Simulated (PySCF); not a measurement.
Heteronuclear NMR

Molfile (atoms numbered from 1):
```
C5H13ClOSi2
     RDKit          3D

 22 21  0  0  0  0  0  0  0  0999 V2000
   -3.1981   -0.3315    0.5061 C   0  0  0  0  0  0  0  0  0  0  0  0
   -1.8127   -0.7742    0.0603 C   0  0  0  0  0  0  0  0  0  0  0  0
   -0.9293    0.2959    0.2891 O   0  0  0  0  0  0  0  0  0  0  0  0
    0.4050    0.1493    0.0085 C   0  0  0  0  0  0  0  0  0  0  0  0
    1.0982    1.2955   -0.0101 C   0  0  0  0  0  0  0  0  0  0  0  0
    0.1805    2.9093    0.2651 Si  0  0  0  0  0  4  0  0  0  0  0  0
    1.1602   -1.5688   -0.2259 Si  0  0  0  0  0  4  0  0  0  0  0  0
    3.0270   -1.4030   -0.5762 C   0  0  0  0  0  0  0  0  0  0  0  0
    3.2620   -0.6058   -2.1542 Cl  0  0  0  0  0  0  0  0  0  0  0  0
   -3.9184   -1.1246    0.3283 H   0  0  0  0  0  0  0  0  0  0  0  0
   -3.1845   -0.0886    1.5648 H   0  0  0  0  0  0  0  0  0  0  0  0
   -3.4949    0.5556   -0.0466 H   0  0  0  0  0  0  0  0  0  0  0  0
   -1.8221   -1.0349   -1.0073 H   0  0  0  0  0  0  0  0  0  0  0  0
   -1.4942   -1.6618    0.6246 H   0  0  0  0  0  0  0  0  0  0  0  0
    2.1597    1.2656   -0.1858 H   0  0  0  0  0  0  0  0  0  0  0  0
   -0.4255    2.9226    1.5986 H   0  0  0  0  0  0  0  0  0  0  0  0
   -0.8585    3.0745   -0.7536 H   0  0  0  0  0  0  0  0  0  0  0  0
    1.1538    4.0024    0.1576 H   0  0  0  0  0  0  0  0  0  0  0  0
    1.0421   -2.3792    0.9979 H   0  0  0  0  0  0  0  0  0  0  0  0
    0.5713   -2.2931   -1.3581 H   0  0  0  0  0  0  0  0  0  0  0  0
    3.5612   -0.8105    0.1615 H   0  0  0  0  0  0  0  0  0  0  0  0
    3.5067   -2.3751   -0.6463 H   0  0  0  0  0  0  0  0  0  0  0  0
  1  2  1  0
  2  3  1  0
  3  4  1  0
  4  5  2  0
  5  6  1  0
  4  7  1  0
  7  8  1  0
  8  9  1  0
  1 10  1  0
  1 11  1  0
  1 12  1  0
  2 13  1  0
  2 14  1  0
  5 15  1  0
  6 16  1  0
  6 17  1  0
  6 18  1  0
  7 19  1  0
  7 20  1  0
  8 21  1  0
  8 22  1  0
M  END
```

No solvent, a single conformation, equivalent nuclei averaged, no relativistic terms. Shieldings: GIAO PBE0/pcSseg-1; GFN2-xTB geometry; PySCF 2.14.

Q: Where does ²⁹Si resonate?

A: 
```csv
atoms,environment,σ (ppm),δ (ppm)
Si7,"silicon bonded to 2 C, 2 H",408.3,-55.6
Si6,"silicon bonded to C, 3 H",439.7,-81.5
```

Shieldings were converted by a linear fit to measured shifts: ²⁹Si: δ = 279.94 − 0.822σ (rms 8.9 ppm, 72 shifts, 25.8 ppm with the 6 outliers that the fit left out vs TMS, solution or neat liquid). A few per cent of atoms miss by over 2 rms, more outside the fitted compound classes.

On a 300 MHz spectrometer ²⁹Si resonates near 59.6 MHz, so 1 ppm is 59.6 Hz.

Q: Predict the ¹⁷O NMR data.

A: 
```
atoms   environment  σ (ppm)  δ (ppm)
   O3  ether oxygen    173.8    108.4
```

Shieldings were converted by a linear fit to measured shifts: ¹⁷O: δ = 266.70 − 0.911σ (rms 10.7 ppm, 155 shifts, 12.2 ppm with the 3 outliers that the fit left out vs liquid water, solution or neat liquid). Occasional misses reach two or three times the rms, and more in compound classes unlike the fitted ones.

On a 400 MHz spectrometer ¹⁷O resonates near 54.2 MHz, so 1 ppm is 54.2 Hz.

The PBE0/pcSseg-1 NMR shielding run behind this (22 atoms in its input) took 1.9 min of wall time on one thread of Arm Neoverse N1, with a peak memory of 1 GiB. The host was shared, so the time is rough.
